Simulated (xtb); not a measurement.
C₆H₁₂O₃ (SMILES CC(C)C(=O)OCCO), singlet, at a GFN2-xTB geometry. Base run: GFN1-xTB (xtb).

The xtb input:
```
$ xtb mol.xyz --gfn 1 --chrg 0 --uhf 0 --json

# file mol.xyz
21

C     -2.71831396    -0.22341919    -0.41558601
C     -1.65727531     0.77938284     0.03311490
C     -2.16185009     1.62501281     1.20512500
C     -0.42085978     0.03334312     0.49577027
O     -0.41322364    -0.88154569     1.27443671
O      0.68590390     0.54839227    -0.06062607
C      1.93508799    -0.04462104     0.29941002
C      2.28929364    -1.16827425    -0.67723367
O      2.54735378    -0.68445114    -1.96915138
H     -2.37867025    -0.78314069    -1.28424188
H     -3.63836792     0.29463573    -0.67401725
H     -2.92183834    -0.92546762     0.38921681
H     -1.37377977     1.43356824    -0.79594479
H     -2.38650144     0.98329029     2.05377804
H     -3.06554193     2.15696284     0.91793921
H     -1.41098636     2.35210438     1.50623167
H      1.86834834    -0.43967602     1.31705996
H      2.67365784     0.75722315     0.24254930
H      1.46945990    -1.90104635    -0.68826013
H      3.20312482    -1.66536177    -0.34679085
H      1.80432803    -0.13080157    -2.23839709
```

Each row names what was changed in the base input (with any setting that the change needs).

```csv
change,ΔE vs base (eV),SCF cycles,dipole (D)
base,0.00,10,2.74
charge = 0; multiplicity = 3,5.81,17,3.13
charge = -1; multiplicity = 2,-3.28,13,-
charge = 1; multiplicity = 4,21.10,21,-
charge = 2; multiplicity = 1,35.37,24,-
charge = 0; multiplicity = 5,15.24,36,2.67
charge = 1; multiplicity = 2,15.14,19,-
```

All states are at the same geometry, so the differences are vertical. In GFN-xTB differences between charges lack an empirical shift and aren't ionisation energies, and spin states lack spin polarisation.
